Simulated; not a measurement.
Reactions of CH6BrNOSi, SMILES `N[SiH](Br)CO`.

Isolated molecules relaxed with PBE0-D4/def2-TZVP; ΔE leaves out vibrations. CCSD(T)/CBS adds triple-zeta CCSD(T) − MP2 to the extrapolated MP2 energy (def2 sets, frozen cores). This one scheme is used for every species, atoms too. No spin–orbit coupling; open shells (•) take unrestricted orbitals. Spin–orbit coupling would lower the free atoms: a little for C, O, Si; clearly for Br. For Br outer-core shells are correlated without core-valence functions, so the limit isn't a true one: a few kJ/mol of doubt a bond, and 10 to 20 or more in all where bonds break to atoms. Scalar relativity is left out up to krypton. One conformer a species, not always the lowest.

(1) Order these by ΔE at CCSD(T)/CBS, lowest first. (An estimate is asked.)
A. `N[SiH](Br)CO` → `N[Si]Br` + CH₃OH
B. `N[SiH](Br)CO` + H–F → `N[SiH](F)Br` + CH₃OH
C. `N[SiH](Br)CO` + `C=O` → `N[SiH](C=O)CO` + HBr
D. `N[SiH](Br)CO` + H₂O → `N[SiH](O)Br` + CH₃OH
E. `N[SiH](Br)CO` → `N[SiH](O)CBr`
F. `N[SiH](Br)CO` + H–F → `N[SiH](F)CO` + HBr
G. `N[SiH](Br)CO` + BH₃ → `N[SiH2]CO` + `BBr`
H. `N[SiH](Br)CO` → Br• + C• + 6 H• + N• + O• + Si•

Largest T1 diagnostic: 0.015, for `C=O`.

Results:

(1) B (-149.0 kJ/mol), D (-110.1 kJ/mol), E (-46.8 kJ/mol), F (-38.5 kJ/mol), G (+22.6 kJ/mol), A (+119.3 kJ/mol), C (+132.7 kJ/mol), H (+3872.8 kJ/mol).

Wall times of runs on species here (2 to 13 atoms): PBE0-D4/def2-TZVP relaxation (15 runs), 0.76 to 77 s each on 2 to 4 threads, plus one NVIDIA H100 GPU for 3 of the runs; PBE0-D4/def2-TZVP vibrational analysis (12 runs), 0.8 s to 3.1 min each on 2 to 4 threads. They ran on various AMD EPYC, Arm Neoverse and Intel Xeon processors (where recorded). Some hosts and some GPUs were shared, so the times are rough. The program was a development build.
